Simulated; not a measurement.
Reaction (formal exchange of groups at the Se–Si bond): `FC[Se][SiH3]` + CH₃OH → `OC[Se]CF` + SiH₄

Gas-phase electronic energies from the program, PBE0-D4/def2-TZVP geometries. CBS: MP2 limit from def2 TZ/QZ plus the TZ coupled-cluster correction, frozen cores. This one scheme is used for every species. Functionals use def2-TZVPP. B3LYP here is the variant with VWN-RPA as its local correlation; programs differ in this. For Se outer-core shells are correlated without core-valence functions, which leaves a few kJ/mol of doubt a bond. Scalar relativity is left out up to krypton. Each species was taken in one conformer, which may not be the lowest.

```tsv
level	ΔE (kJ/mol)	difference from CCSD(T)/CBS
r2SCAN-D4	75.6	-4.1
B3LYP-D4	75.0	-4.7
ωB97X-V	75.4	-4.3
ωB97M-V	76.3	-3.4
HF/def2-TZVPP	86.3	6.6
MP2/def2-TZVPP	76.2	-3.5
SCS-MP2/def2-TZVPP	75.2	-4.5
CCSD(T)/def2-TZVPP	73.5	-6.2
MP2/def2-QZVPP	80.0	0.3
MP2/CBS(def2)	82.4	2.7
CCSD(T)/CBS	79.7	0
```

Largest T1 diagnostic among the species: 0.011.

From PBE to PBE0 (25 % exact exchange), in def2-TZVPP and without D4, ΔE moves by +6.5 kJ/mol. In def2-TZVPP, CCSD(T) changes the Hartree–Fock value by −12.8 kJ/mol (the triples alone add −2.6 kJ/mol) and MP2 changes it by −10.1 kJ/mol.

CCSD(T)/CBS has its own doubt, a few kJ/mol and more with outer-core shells, so smaller differences from it don't rank the levels.

Wall times of runs on species here (5 to 10 atoms): PBE0-D4/def2-TZVPP single point (4 runs), 0.45 to 3 s each on 2 to 4 threads; CCSD(T)/def2-QZVPP single point (2 runs), 12 to 87 s each on 2 threads. They ran on AMD EPYC 7B13 or Intel Xeon Platinum 8259CL (where recorded). Some hosts were shared with other jobs. The program was a development build.
